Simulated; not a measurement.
Q: Pu58+, configuration [Kr]. Calculated with a radial shooting solver on a logarithmic mesh with Libxc functionals: scalar-relativistic Kohn-Sham, PBE, spin-polarised, spherical densities, finite nucleus; Fermi nuclear charge, rms radius 5.8948 fm. Some entries of the table are withheld. Estimate them.

orbital  occ.  eigenvalue (eV)  <r^2> (bohr^2)
1s          2        -125514.3       0.0002464
2s          2        -26362.10        0.003661
2p          6        -22335.49        0.003306
3s          2              (1)         0.02285
3p          6              (2)         0.02442
3d         10        -7014.374         0.02011
4s          2        -4312.547             (3)
4p          6        -3896.307         0.09884
4d          0        -3533.950         0.09759
5s          0        -2513.015          0.2542

A: 
(1) 3s eigenvalue (eV): -9048.398
(2) 3p eigenvalue (eV): -7924.588
(3) 4s <r^2> (bohr^2): 0.08948

The run behind this took 0.17 s of wall time on one thread (processor not recorded).
